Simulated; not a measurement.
**Molecular dynamics of H₅C₁₀Cl**

Input:

```yaml
accuracy: low
crystal:
  lattice:
    - [5.048742, 0.0, 0.0]
    - [0.0, 5.048742, 0.0]
    - [0.0, 0.0, 18.835561]
  atoms:
    - { symbol: H, position: [0.4277868, 0.0, 0.0530911] }
    - { symbol: H, position: [0.0722132, 0.0, 0.0530911] }
    - { symbol: H, position: [0.9277868, 0.0, 0.0530911] }
    - { symbol: H, position: [0.5722132, 0.0, 0.0530911] }
    - { symbol: H, position: [0.4277868, 0.5, 0.0530911] }
    - { symbol: H, position: [0.0722132, 0.5, 0.0530911] }
    - { symbol: H, position: [0.9277868, 0.5, 0.0530911] }
    - { symbol: H, position: [0.5722132, 0.5, 0.0530911] }
    - { symbol: C, position: [0.25, 0.0, 0.086788] }
    - { symbol: C, position: [0.75, 0.0, 0.086788] }
    - { symbol: C, position: [0.25, 0.5, 0.086788] }
    - { symbol: C, position: [0.75, 0.5, 0.086788] }
    - { symbol: C, position: [0.25, 0.25, 0.1341717] }
    - { symbol: C, position: [0.75, 0.25, 0.1341717] }
    - { symbol: C, position: [0.25, 0.75, 0.1341717] }
    - { symbol: C, position: [0.75, 0.75, 0.1341717] }
    - { symbol: C, position: [0.0, 0.25, 0.1815555] }
    - { symbol: C, position: [0.5, 0.25, 0.1815555] }
    - { symbol: C, position: [0.0, 0.75, 0.1815555] }
    - { symbol: C, position: [0.5, 0.75, 0.1815555] }
    - { symbol: C, position: [0.0, 0.0, 0.2289393] }
    - { symbol: C, position: [0.5, 0.0, 0.2289393] }
    - { symbol: C, position: [0.0, 0.5, 0.2289393] }
    - { symbol: C, position: [0.5, 0.5, 0.2289393] }
    - { symbol: C, position: [0.25, 0.0969069, 0.2741994] }
    - { symbol: C, position: [0.75, 0.0969069, 0.2741994] }
    - { symbol: C, position: [0.25, 0.4030931, 0.2550866] }
    - { symbol: C, position: [0.75, 0.4030931, 0.2550866] }
    - { symbol: H, position: [0.25, 0.4791182, 0.3098161] }
    - { symbol: H, position: [0.75, 0.4791182, 0.3098161] }
    - { symbol: Cl, position: [0.6038517, 0.4438274, 0.5026267] }
    - { symbol: Cl, position: [0.9910468, 0.527526, 0.5052813] }
basis:
  ecutwfc: 420.0
kpoints:
  mp_grid: { grid: [2, 2, 1] }
hamiltonian:
  xc: pbesol
  pseudopotentials: { kind: paw, paw: { folder: soft_1 } }
scf:
  occupations: { method: fermi_dirac, width: 0.05 }
  lower_state_search: "off"
md:
  timestep: 0.5
  n_steps: 240
  ensemble: nve
  initial_velocities: zero
  seed: 673687
  initial_site_velocities:
    - { site: 30, velocity: [0.012617, 0.0, -0.034665] }
    - { site: 31, velocity: [0.012617, 0.0, -0.034665] }
  constraints: [{ sites: [0, 1, 2, 3, 4, 5, 6, 7, 8, 9, 10, 11, 12, 13, 14, 15] }]
```

Launched with:

```bash
$ dft run input.yaml --threads 1 --pin off --max-ram 3072MiB --backend cpu --events-out ev --progress --plain --runs-dir out
```

It starts from an unrelaxed structure (largest force component 10.40 eV/Å).

Output, in part (step lines):

```
md step     0: t =     0.00 fs  T =  2417.6 K  F+E_penalty+E_count = -7187.97357545 eV  E_kin = 4.999948 eV  conserved = -7182.97362739 eV  (22 SCF iters)
md step     1: t =     0.50 fs  T =  2440.5 K  F+E_penalty+E_count = -7188.02100108 eV  E_kin = 5.047266 eV  conserved = -7182.97373486 eV  (10 SCF iters)
md step     2: t =     1.00 fs  T =  2508.0 K  F+E_penalty+E_count = -7188.16106759 eV  E_kin = 5.187015 eV  conserved = -7182.97405301 eV  (10 SCF iters)
md step     3: t =     1.50 fs  T =  2617.9 K  F+E_penalty+E_count = -7188.38870044 eV  E_kin = 5.414133 eV  conserved = -7182.97456722 eV  (11 SCF iters)
md step     4: t =     2.00 fs  T =  2766.0 K  F+E_penalty+E_count = -7188.69571817 eV  E_kin = 5.720462 eV  conserved = -7182.97525575 eV  (11 SCF iters)
md step     5: t =     2.50 fs  T =  2947.1 K  F+E_penalty+E_count = -7189.07119658 eV  E_kin = 6.095103 eV  conserved = -7182.97609355 eV  (4 SCF iters)
md step     6: t =     3.00 fs  T =  3154.9 K  F+E_penalty+E_count = -7189.50188852 eV  E_kin = 6.524834 eV  conserved = -7182.97705416 eV  (4 SCF iters)
md step     7: t =     3.50 fs  T =  3382.0 K  F+E_penalty+E_count = -7189.97265604 eV  E_kin = 6.994544 eV  conserved = -7182.97811176 eV  (4 SCF iters)
[... lines left out ...]
```

The steps, from the saved trajectory:

| time (fs) | T (K) | potential energy less start (eV) | conserved less start (meV/atom) |
| --- | --- | --- | --- |
| 0 | 2418 | 0.000 | 0.00 |
| 4 | 3620 | -2.493 | -0.18 |
| 8 | 4938 | -5.224 | -0.38 |
| 12 | 3967 | -3.210 | -0.17 |
| 16 | 3022 | -1.252 | -0.05 |
| 20 | 3807 | -2.880 | -0.19 |
| 24 | 4541 | -4.400 | -0.31 |
| 28 | 3839 | -2.944 | -0.16 |
| 32 | 3242 | -1.709 | -0.13 |
| 36 | 3456 | -2.153 | -0.17 |
| 40 | 3832 | -2.932 | -0.22 |
| 44 | 3632 | -2.519 | -0.19 |
| 48 | 3226 | -1.676 | -0.15 |
| 52 | 3242 | -1.711 | -0.18 |
| 56 | 3363 | -1.963 | -0.22 |
| 60 | 3085 | -1.387 | -0.22 |
| 64 | 2487 | -0.151 | -0.21 |
| 68 | 1860 | 1.148 | -0.16 |
| 72 | 1870 | 1.126 | -0.21 |
| 76 | 2088 | 0.674 | -0.22 |
| 80 | 1871 | 1.123 | -0.25 |
| 84 | 1343 | 2.220 | -0.09 |
| 88 | 1950 | 0.959 | -0.26 |
| 92 | 1946 | 0.967 | -0.24 |
| 96 | 1414 | 2.072 | -0.09 |
| 100 | 2123 | 0.604 | -0.16 |
| 104 | 3253 | -1.738 | -0.32 |
| 108 | 2882 | -0.967 | -0.18 |
| 112 | 2594 | -0.368 | -0.09 |
| 116 | 3604 | -2.462 | -0.26 |
| 120 | 3866 | -3.003 | -0.22 |

The run went to its last step. The conserved energy stayed within 0.39 meV per atom of its start (net change -0.22 meV per atom), so the integration is sound. A run of 0.12 ps of so small a system gives no equilibrium averages. Limits of this set-up: coarse k mesh, thin slab, slab without dipole correction, no dispersion correction for a molecule that may bind weakly, PAW files made for another functional, low accuracy level.

Mean squared displacements from the first frame to the last: H 0.03 Å², C 0.02 Å², Cl 4.47 Å².

Last frame:

```xyz
32
Lattice="5.0487 0.0000 0.0000 0.0000 5.0487 0.0000 0.0000 0.0000 18.8356" Properties=species:S:1:pos:R:3
H 2.160 0.000 1.000
H 0.365 0.000 1.000
H 4.684 0.000 1.000
H 2.889 0.000 1.000
H 2.160 2.524 1.000
H 0.365 2.524 1.000
H 4.684 2.524 1.000
H 2.889 2.524 1.000
C 1.262 0.000 1.635
C 3.787 0.000 1.635
C 1.262 2.524 1.635
C 3.787 2.524 1.635
C 1.262 1.262 2.527
C 3.787 1.262 2.527
C 1.262 3.787 2.527
C 3.787 3.787 2.527
C 0.022 1.295 3.356
C 2.486 1.238 3.303
C -0.030 3.767 3.528
C 2.536 3.752 3.474
C 0.007 0.000 4.566
C 2.465 -0.037 4.530
C 0.010 2.336 4.315
C 2.536 2.307 4.254
C 1.250 0.464 5.078
C 3.764 0.383 4.965
C 1.272 2.004 5.063
C 3.758 1.958 5.133
H 1.320 2.146 6.122
H 3.737 2.643 6.146
Cl 4.037 2.801 8.026
Cl 6.335 3.034 7.602
```

The run took 21 min on 1 thread of Arm Neoverse V2, with other jobs on the host, peak memory 0.72 GiB.
